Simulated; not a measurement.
Lv, 116 electrons, occupied as [Rn] 5f14 6d10 7s2 7p4 (a chosen configuration; the ground configuration is not known).

All-electron calculation, scalar-relativistic Kohn-Sham, LDA (Slater exchange, Perdew-Wang correlation), spin-unpolarised, spherical densities, finite nucleus; Fermi nuclear charge, rms radius 6.12 fm (estimated from 0.836 A^(1/3) + 0.57 fm); hard spherical wall at 2.5 bohr. Program: a radial shooting solver on a logarithmic mesh with Libxc functionals.

Energy parts (Ry):
total: -103220.7221
kinetic: 141374.6583
electron-nucleus: -279757.5323
Hartree: 36581.8474
exchange-correlation: -1419.6955

Orbitals (lengths in bohr, moments of r in powers of bohr):
orbital	occ.	eigenvalue (Ry)	<r^2>	<r^4>	<1/r>
1s	2	-15566.40	0.0001235	4.928e-08	206.1
2s	2	-3225.238	0.001786	5.836e-06	48.62
2p	6	-2356.443	0.001944	7.704e-06	32.96
3s	2	-870.0920	0.01173	0.0002101	17.11
3p	6	-639.5629	0.01457	0.0003329	12.92
3d	10	-509.9485	0.01255	0.0002727	11.53
4s	2	-251.1936	0.05232	0.003902	7.452
4p	6	-176.7382	0.06809	0.006685	5.899
4d	10	-127.5539	0.07362	0.008163	5.252
4f	14	-83.25528	0.06591	0.007245	4.879
5s	2	-65.66718	0.1989	0.05473	3.548
5p	6	-40.59921	0.2731	0.1045	2.843
5d	10	-22.44424	0.3480	0.1762	2.430
5f	14	-6.06465	0.4842	0.3822	2.003
6s	2	-11.04485	0.8035	0.8995	1.631
6p	6	-4.15488	1.268	2.232	1.236
6d	10	0.74716	1.904	4.736	0.9566
6f	0	4.94395	2.553	7.931	0.8014
7s	2	1.56899	2.576	8.087	0.8468
7p	4	4.49463	2.784	9.705	0.8566
7d	0	8.18784	2.681	9.744	0.9303

The highest occupied level is 7p at 61.153 eV. The pressure on the wall is 7880 GPa. The density falls to 0.001 e/bohr^3 at r = 2.46 bohr. The electron density at the nucleus is 5.886e+07 e/bohr^3 (large components only). Summed over all electrons, <r^2> = 59.26 bohr^2, which gives a Langevin (diamagnetic) susceptibility term of -46.9 x 10^-6 cm^3/mol.

Cost: the calculation behind this took 0.19 s of wall time on one thread (processor not recorded).
